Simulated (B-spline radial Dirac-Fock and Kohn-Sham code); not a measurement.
**How core holes in Np⁵⁺ decay**

System: neptunium as Np⁵⁺ in the configuration [Rn] 5f2.

Method: independent-particle radiative and Coulomb Auger rates from relativistic LDA hole-state orbitals, with Dirac-Fock energies. Computed with a radial finite-basis atomic code.

Partial widths are in eV. Coster-Kronig decay leaves a hole in the same principal shell; its rates are the weakest part of the model, often 1.5 to 2.5 times too large and more for N holes. Holes without an open Auger channel, or with an unreliable SCF state, are not listed.

```tsv
hole	radiative	Auger	Coster-Kronig	total	fluorescence yield	lifetime (fs)
K	94.9	2.09	0	97.0	0.978	0.00678
L1	2.60	2.26	11.6	16.4	0.158	0.0401
L2	4.47	3.12	1.18	8.78	0.510	0.0750
L3	3.77	4.65	0	8.42	0.447	0.0782
M1	0.124	1.67	17.8	19.6	0.00634	0.0336
M2	0.134	1.78	12.9	14.8	0.00904	0.0443
M3	0.150	2.49	8.31	11.0	0.0137	0.0601
M4	0.192	3.38	0.0457	3.62	0.0530	0.182
M5	0.178	3.62	0	3.80	0.0467	0.173
N1	0.00737	0.448	9.90	10.4	0.000711	0.0636
N2	0.00905	0.488	11.2	11.7	0.000773	0.0562
N3	0.00644	0.554	7.83	8.39	0.000767	0.0784
N4	0.00429	0.661	4.90	5.57	0.000771	0.118
N5	0.00329	0.746	5.33	6.08	0.000542	0.108
N6	0.000138	0.205	0	0.205	0.000672	3.21
N7	0.000125	0.139	0	0.139	0.000898	4.72
```
